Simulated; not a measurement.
The numbers below are computed, except where a source is named.
Question: Species: Mc I. Configuration: [Rn] 5f13 6d9 7s2 7p5 (a chosen configuration; the ground configuration is not known). Code: a radial shooting solver on a logarithmic mesh with Libxc functionals. Model: Dirac Kohn-Sham, PBE, spin-unpolarised, spherical densities, finite nucleus; open shells fill j = l - 1/2 first; Fermi nuclear charge, rms radius 6.1 fm (estimated from 0.836 A^(1/3) + 0.57 fm). Some entries of the table are withheld. Estimate them.

| orbital | occ. | eigenvalue (eV) | <r> (bohr) |
|---|---|---|---|
| 1s1/2 | 2 | -205910.0 | 0.009320 |
| 2s1/2 | 2 | -42417.33 | 0.03817 |
| 2p1/2 | 2 | -41474.95 | 0.02928 |
| 2p3/2 | 4 | -28826.96 | 0.04325 |
| 3s1/2 | 2 | -11454.67 | 0.1017 |
| 3p1/2 | 2 | (1) | 0.09357 |
| 3p3/2 | 4 | (2) | 0.1185 |
| 3d3/2 | 4 | -7093.169 | (3) |
| 3d5/2 | 6 | -6587.372 | (4) |
| 4s1/2 | 2 | -3332.593 | 0.2183 |
| 4p1/2 | 2 | -3085.063 | 0.2133 |
| 4p3/2 | 4 | -2201.722 | 0.2583 |
| 4d3/2 | 4 | -1811.214 | 0.2494 |
| 4d5/2 | 6 | -1673.004 | 0.2611 |
| 4f5/2 | 6 | (5) | 0.2400 |
| 4f7/2 | 8 | (6) | 0.2454 |
| 5s1/2 | 2 | -903.3502 | 0.4298 |
| 5p1/2 | 2 | -790.0039 | 0.4349 |
| 5p3/2 | 4 | -531.5178 | 0.5213 |
| 5d3/2 | 4 | -364.7716 | 0.5471 |
| 5d5/2 | 6 | -328.7316 | 0.5718 |
| 6s1/2 | 2 | -186.7857 | 0.8574 |
| 6p1/2 | 2 | -143.5605 | 0.9041 |
| 5f5/2 | 6 | -129.7818 | 0.6433 |
| 5f7/2 | 7 | -121.6650 | 0.6578 |
| 6p3/2 | 4 | -83.7654 | 1.114 |
| 6d3/2 | 4 | -31.7220 | 1.355 |
| 6d5/2 | 5 | -26.1359 | 1.441 |
| 7s1/2 | 2 | -22.0038 | 1.964 |
| 7p1/2 | 2 | -11.3444 | 2.309 |
| 7p3/2 | 3 | -4.5739 | 3.227 |

Answer: 
(1) 3p1/2 eigenvalue (eV): -10963.48
(2) 3p3/2 eigenvalue (eV): -7891.136
(3) 3d3/2 <r> (bohr): 0.1008
(4) 3d5/2 <r> (bohr): 0.1074
(5) 4f5/2 eigenvalue (eV): -1161.800
(6) 4f7/2 eigenvalue (eV): -1120.764

Run time: the run behind this took 0.23 s of wall time on one thread of Intel Xeon Platinum 8488C. The host was shared with other jobs.
